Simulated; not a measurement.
Single points on GaCp* (C10H15Ga).

```yaml
crystal:
  periodic: [false, false, false]
  atoms:
    - {symbol: Ga, position_ang: [-0.010077, -0.006391, -2.095710]}
    - {symbol: C, position_ang: [-2.061812, -1.777332, 0.097589]}
    - {symbol: C, position_ang: [-0.926894, -0.798528, 0.012890]}
    - {symbol: C, position_ang: [0.473574, -1.128659, 0.008065]}
    - {symbol: C, position_ang: [1.050172, -2.512470, 0.085151]}
    - {symbol: C, position_ang: [1.219980, 0.101260, 0.000233]}
    - {symbol: C, position_ang: [2.714068, 0.229572, 0.068442]}
    - {symbol: C, position_ang: [0.280674, 1.191503, 0.001244]}
    - {symbol: C, position_ang: [0.628261, 2.650175, 0.070933]}
    - {symbol: C, position_ang: [-1.046192, 0.635333, 0.009969]}
    - {symbol: C, position_ang: [-2.328745, 1.411277, 0.089316]}
    - {symbol: H, position_ang: [-2.318848, -2.007005, 1.155454]}
    - {symbol: H, position_ang: [-1.815347, -2.741236, -0.390706]}
    - {symbol: H, position_ang: [-2.982370, -1.387136, -0.380452]}
    - {symbol: H, position_ang: [2.059493, -2.566136, -0.368988]}
    - {symbol: H, position_ang: [0.412553, -3.257408, -0.431689]}
    - {symbol: H, position_ang: [1.150831, -2.849937, 1.140480]}
    - {symbol: H, position_ang: [3.075998, 1.141141, -0.447815]}
    - {symbol: H, position_ang: [3.066374, 0.293180, 1.121815]}
    - {symbol: H, position_ang: [3.226100, -0.638877, -0.391547]}
    - {symbol: H, position_ang: [1.583977, 2.873840, -0.443889]}
    - {symbol: H, position_ang: [0.741790, 2.988492, 1.124706]}
    - {symbol: H, position_ang: [-0.154454, 3.285219, -0.389578]}
    - {symbol: H, position_ang: [-2.235992, 2.413038, -0.375261]}
    - {symbol: H, position_ang: [-2.639506, 1.571138, 1.145535]}
    - {symbol: H, position_ang: [-3.163617, 0.885956, -0.416169]}
basis:
  gaussian: {orbitals: 6-31G}
hamiltonian: {xc: {name: B3LYP}, dispersion: d4}
scf: {omitted_lower_state_checks: [starts]}
output: {orbitals: {seedname: orbitals}}
```

The file start.molden holds the orbitals of an earlier run on this structure, at another level or in another basis.

```sh
$ dft run in.yaml --threads 4 --pin off --events-out ev --progress --plain --max-ram 6963MiB
```

Output, abridged:

```
Functional definition: B3LYP
2000 factors; integrals over basis functions are off by at most 1.6e-4 eV
mean field evaluation 1: about -62968.3074 eV, gradient 7.5e1 eV
mean field evaluation 2: about -62940.3507 eV, gradient 1.2e2 eV
mean field evaluation 4: about -62983.1539 eV, gradient 5.6e0 eV
mean field evaluation 8: about -62983.5869 eV, gradient 9.7e-1 eV
mean field evaluation 16: about -62983.5902 eV, gradient 9.1e-5 eV
mean field -62983.59019695 eV, -2314.6042479273 hartree, gradient 3.6e-5 eV, S^2 0.000000; 0 other end points of the search recorded, 0 dependent functions left out
reference -62983.59050281 eV, -2314.6042591673 hartree; 53, 53 occupied and 96, 96 virtual orbitals, 2000 factors
Total energy: -62984.93665442 eV, -2314.6537293267 hartree
Checks for a lower state left out: starts
```

It took 4.7 s on 4 threads of Arm Neoverse V2 on a shared host.

First input, but with `gaussian: {orbitals: def2-TZVP, initial_orbitals: start.molden}`, `hamiltonian: {xc: pbe0, dispersion: d4}` (abridged; 24 s):

```
Functional definition: PBE0
mean field -62977.66866448 eV, -2314.3866356226 hartree, gradient 1.6e-5 eV, S^2 0.000000
Total energy: -62978.40143987 eV, -2314.4135646215 hartree
Checks for a lower state left out: starts
```

As the first input, with `gaussian: {orbitals: def2-SVP, initial_orbitals: start.molden}`, `hamiltonian: {xc: pbe0, dispersion: d4}` (abridged; 9.5 s):

```
Functional definition: PBE0
mean field -62960.04708614 eV, -2313.7390545631 hartree, gradient 1.3e-5 eV, S^2 0.000000
Total energy: -62960.77985430 eV, -2313.7659832963 hartree
Checks for a lower state left out: starts
```

First input, but with `gaussian: {orbitals: def2-TZVP, initial_orbitals: start.molden}`, `hamiltonian: {xc: r2scan, dispersion: d4}` (abridged; 22 s):

```
Functional definition: r2SCAN
mean field -62990.72415460 eV, -2314.8664160353 hartree, gradient 2.7e-5 eV, S^2 0.000000
Total energy: -62990.95804088 eV, -2314.8750111976 hartree
Checks for a lower state left out: starts
```

First input, but with `gaussian: {orbitals: def2-SVP, initial_orbitals: start.molden}`, `correlation: {method: mp2}` and without the key `hamiltonian` (abridged; 9.5 s):

```
Functional definition: HF
mean field -62862.26401402 eV, -2310.1455929425 hartree, gradient 1.5e-6 eV, S^2 0.000000
19 core orbitals not correlated: weight in the atoms' cores, before any rotation towards them, 1.000 or more for the frozen orbitals, at most 0.000 for the correlated occupied ones
second order -43.73360959 eV of doubles, -0.00000000 eV of singles
Total energy: -62905.99762362 eV, -2311.7527734514 hartree
Checks for a lower state left out: starts
```

Geometry: PBE-D4/def2-SVP.

The 6-31G sets use Cartesian d functions. B3LYP takes the VWN-RPA correlation. Correlated methods freeze 19 core orbitals; core or outer-core shells of Ga are correlated, in sets that lack core-valence functions.
